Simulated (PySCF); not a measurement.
PySCF input (CCSD(T)/cc-pVDZ):

```python
from pyscf import gto, scf, mp, cc as ccmod

mol = gto.M(
    atom='''
    O    -0.70516248    1.05974816    0.69267031
    S    -0.21511950    0.12540794   -0.34756975
    O    -0.57881428   -1.28730680   -0.03594531
    O     1.51914646    0.05716093   -0.04023071
    H     1.56055445   -0.64334528    0.62916180
    ''',
    basis='cc-pvdz',
    charge=-1,
    spin=0,
    verbose=4,
)

mf = scf.RHF(mol)
mf.conv_tol = 1e-10
mf.max_cycle = 100
mf.kernel()
mp2 = mp.MP2(mf, frozen=8).run()
cc = ccmod.CCSD(mf, frozen=8)
cc.max_cycle = 100
cc.kernel()
et = cc.ccsd_t()
print(f'E(CCSD(T)) = {cc.e_tot + et:.9f}')
```

Output:

```
PySCF version 2.14.0

[INPUT] verbose = 4
[INPUT] num. atoms = 5
[INPUT] num. electrons = 42
[INPUT] charge = -1
[INPUT] spin (= nelec alpha-beta = 2S) = 0
[INPUT] symmetry False subgroup None
[INPUT] Mole.unit = angstrom
[INPUT] Symbol           X                Y                Z      unit          X                Y                Z       unit  Magmom
[INPUT]  1 O     -0.705162480000   1.059748160000   0.692670310000 AA   -1.332563960519   2.002633783412   1.308957180518 Bohr   0.0
[INPUT]  2 S     -0.215119500000   0.125407940000  -0.347569750000 AA   -0.406516939053   0.236986660446  -0.656811636684 Bohr   0.0
[INPUT]  3 O     -0.578814280000  -1.287306800000  -0.035945310000 AA   -1.093800466187  -2.432657290290  -0.067926791363 Bohr   0.0
[INPUT]  4 O      1.519146460000   0.057160930000  -0.040230710000 AA    2.870770752503   0.108018502725  -0.076025023697 Bohr   0.0
[INPUT]  5 H      1.560554450000  -0.643345280000   0.629161800000 AA    2.949020512971  -1.215746382732   1.188943490038 Bohr   0.0

nuclear repulsion = 181.782169106097
number of shells = 23
number of NR pGTOs = 126
number of NR cGTOs = 65
basis = cc-pvdz
ecp = {}

******** <class 'pyscf.scf.hf.RHF'> ********
method = RHF
initial guess = minao
damping factor = 0
level_shift factor = 0
DIIS = <class 'pyscf.scf.diis.CDIIS'>
diis_start_cycle = 1
diis_space = 8
diis_damp = 0
SCF conv_tol = 1e-10
SCF conv_tol_grad = None
SCF max_cycles = 100
direct_scf = True
direct_scf_tol = 1e-13
Set gradient conv threshold to 1e-05
Initial guess from minao.
init E= -623.246984251591
  HOMO = -0.29362455184563  LUMO = 0.0459124350625659  gap/eV = 9.23927
cycle= 1 E= -622.487239804701  delta_E= 0.76  |g|= 0.931  |ddm|= 2.59
  HOMO = -0.108330487156494  LUMO = 0.385129342671493  gap/eV = 13.42773
cycle= 2 E= -622.584532201238  delta_E= -0.0973  |g|= 0.61  |ddm|= 0.984
  HOMO = -0.146237574620613  LUMO = 0.38879462814198  gap/eV = 14.55897
cycle= 3 E= -622.654237789147  delta_E= -0.0697  |g|= 0.0555  |ddm|= 0.402
  HOMO = -0.150960414419803  LUMO = 0.392979707637675  gap/eV = 14.80136
cycle= 4 E= -622.655164773814  delta_E= -0.000927  |g|= 0.0219  |ddm|= 0.0731
  HOMO = -0.151878652289054  LUMO = 0.394586574250104  gap/eV = 14.87008
cycle= 5 E= -622.655317768925  delta_E= -0.000153  |g|= 0.00749  |ddm|= 0.0297
  HOMO = -0.151750620554225  LUMO = 0.393917276697502  gap/eV = 14.84838
cycle= 6 E= -622.655338855913  delta_E= -2.11e-05  |g|= 0.00191  |ddm|= 0.0108
  HOMO = -0.151850216671769  LUMO = 0.393889660946646  gap/eV = 14.85034
cycle= 7 E= -622.655342142063  delta_E= -3.29e-06  |g|= 0.00048  |ddm|= 0.00599
  HOMO = -0.151805956171191  LUMO = 0.393876453478109  gap/eV = 14.84877
cycle= 8 E= -622.655342342617  delta_E= -2.01e-07  |g|= 0.000146  |ddm|= 0.00147
  HOMO = -0.151809589667701  LUMO = 0.393871374005025  gap/eV = 14.84874
cycle= 9 E= -622.655342353358  delta_E= -1.07e-08  |g|= 7.07e-05  |ddm|= 0.000294
  HOMO = -0.151806550700328  LUMO = 0.39386918301965  gap/eV = 14.84859
cycle= 10 E= -622.655342355255  delta_E= -1.9e-09  |g|= 1.91e-05  |ddm|= 0.000105
  HOMO = -0.151803445187088  LUMO = 0.393868733868243  gap/eV = 14.84850
cycle= 11 E= -622.655342355521  delta_E= -2.66e-10  |g|= 7.14e-06  |ddm|= 4.4e-05
  HOMO = -0.151804285379893  LUMO = 0.393867814307112  gap/eV = 14.84849
cycle= 12 E= -622.655342355573  delta_E= -5.23e-11  |g|= 2.84e-06  |ddm|= 2.27e-05
  HOMO = -0.151804052207249  LUMO = 0.393867860202502  gap/eV = 14.84849
Extra cycle  E= -622.655342355582  delta_E= -8.41e-12  |g|= 1.61e-06  |ddm|= 5.13e-06
converged SCF energy = -622.655342355582

******** <class 'pyscf.mp.mp2.RMP2'> ********
nocc = 13, nmo = 57
frozen orbitals 8
E(RMP2) = -623.357390055272  E_corr = -0.702047699690632
E(SCS-RMP2) = -623.329346487164  E_corr = -0.674004131582049
E_corr(same-spin) = -0.194368970823126
E_corr(oppo-spin) = -0.507678728867506

******** <class 'pyscf.cc.ccsd.CCSD'> ********
CC2 = 0
CCSD nocc = 13, nmo = 57
frozen orbitals 8
max_cycle = 100
direct = 0
conv_tol = 1e-07
conv_tol_normt = 1e-05
diis_space = 6
diis_start_cycle = 0
diis_start_energy_diff = 1e+09
Init t2, MP2 energy = -623.357390023279  E_corr(MP2) -0.702047667696738
Init E_corr(CCSD) = -0.70204766769803
cycle = 1  E_corr(CCSD) = -0.685788250483713  dE = 0.0162594172  norm(t1,t2) = 0.0831193
cycle = 2  E_corr(CCSD) = -0.708608427482101  dE = -0.022820177  norm(t1,t2) = 0.0275929
cycle = 3  E_corr(CCSD) = -0.707390960494267  dE = 0.00121746699  norm(t1,t2) = 0.0188664
cycle = 4  E_corr(CCSD) = -0.710347014107814  dE = -0.00295605361  norm(t1,t2) = 0.00750701
cycle = 5  E_corr(CCSD) = -0.71055177544236  dE = -0.000204761335  norm(t1,t2) = 0.00219628
cycle = 6  E_corr(CCSD) = -0.710306876335165  dE = 0.000244899107  norm(t1,t2) = 0.000860226
cycle = 7  E_corr(CCSD) = -0.710274524751144  dE = 3.2351584e-05  norm(t1,t2) = 0.000238006
cycle = 8  E_corr(CCSD) = -0.710296280377478  dE = -2.17556263e-05  norm(t1,t2) = 9.17189e-05
cycle = 9  E_corr(CCSD) = -0.71029611317615  dE = 1.67201329e-07  norm(t1,t2) = 4.60205e-05
cycle = 10  E_corr(CCSD) = -0.710295626337889  dE = 4.86838261e-07  norm(t1,t2) = 1.73227e-05
cycle = 11  E_corr(CCSD) = -0.71029549879388  dE = 1.27544009e-07  norm(t1,t2) = 6.19625e-06
cycle = 12  E_corr(CCSD) = -0.710295001165393  dE = 4.97628487e-07  norm(t1,t2) = 2.39208e-06
cycle = 13  E_corr(CCSD) = -0.710294888860409  dE = 1.12304983e-07  norm(t1,t2) = 1.01302e-06
cycle = 14  E_corr(CCSD) = -0.710294860217548  dE = 2.86428611e-08  norm(t1,t2) = 4.05621e-07
CCSD converged
E(CCSD) = -623.3656372157993  E_corr = -0.7102948602175483
CCSD(T) correction = -0.0208679275315234
E(CCSD(T)) = -623.386505143
```

It need not be the lowest isomer of its formula.
